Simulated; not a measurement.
Species: Cf XLIII. Configuration: [Kr] 4d10 4f10.

All-electron calculation, scalar-relativistic Kohn-Sham, r2SCAN, spin-polarised, spherical densities, finite nucleus; open shells are filled with parallel spins first (spin-orbit coupling, left out, can overturn this in heavy ions); meta-GGA in the generalised Kohn-Sham scheme; Fermi nuclear charge, rms radius 5.84 fm (estimated from 0.836 A^(1/3) + 0.57 fm). Program: a radial shooting solver on a logarithmic mesh with Libxc functionals.

Energy parts (hartree):
total: -31909.9779
kinetic: 38761.4154
electron-nucleus: -78346.0167
Hartree: 8138.5775
exchange-correlation: -463.9540

Orbitals (lengths in bohr, moments of r in powers of bohr; <r^-3> diverges for s and p1/2; r(max) is where P^2 peaks; r(90%) holds 90 % of the orbital's charge):
| orbital | occ. | eigenvalue (hartree) | <r^-3> | r(max) | <r^4> | r(90%) |
|---|---|---|---|---|---|---|
| 1s down | 1 | -5045.097 | - | 0.007209 | 1.390e-07 | 0.0231 |
| 1s up | 1 | -5045.096 | - | 0.007209 | 1.390e-07 | 0.0231 |
| 2s up | 1 | -1016.827 | - | 0.04368 | 0.00001838 | 0.0815 |
| 2s down | 1 | -1016.822 | - | 0.04368 | 0.00001838 | 0.0815 |
| 2p up | 3 | -836.1402 | 62540 | 0.03805 | 0.00001792 | 0.0809 |
| 2p down | 3 | -836.1334 | 62540 | 0.03805 | 0.00001792 | 0.0809 |
| 3s up | 1 | -305.9959 | - | 0.1240 | 0.0006378 | 0.197 |
| 3s down | 1 | -305.6872 | - | 0.1239 | 0.0006360 | 0.197 |
| 3p up | 3 | -256.3062 | 15690 | 0.1283 | 0.0007968 | 0.209 |
| 3p down | 3 | -255.9709 | 15730 | 0.1282 | 0.0007942 | 0.208 |
| 3d up | 5 | -217.4173 | 1636 | 0.1053 | 0.0006177 | 0.197 |
| 3d down | 5 | -217.1598 | 1640 | 0.1052 | 0.0006149 | 0.196 |
| 4s up | 1 | -121.0537 | - | 0.2721 | 0.01132 | 0.402 |
| 4s down | 1 | -120.6332 | - | 0.2723 | 0.01137 | 0.402 |
| 4p up | 3 | -104.2214 | 4597 | 0.2920 | 0.01541 | 0.435 |
| 4p down | 3 | -103.8430 | 4571 | 0.2921 | 0.01549 | 0.435 |
| 4d up | 5 | -89.03289 | 457.2 | 0.2918 | 0.01747 | 0.451 |
| 4d down | 5 | -88.64764 | 454.3 | 0.2920 | 0.01759 | 0.451 |
| 4f up | 7 | -74.19668 | 109.7 | 0.2456 | 0.01489 | 0.436 |
| 4f down | 3 | -73.72814 | 109.3 | 0.2461 | 0.01509 | 0.438 |

The highest occupied level is 4f down at -2006.2 eV. The electron density at the nucleus is 1.146e+07 e/bohr^3 (large components only).

Time and hardware: the run behind this took 0.18 s (wall time) on one thread (processor not recorded).
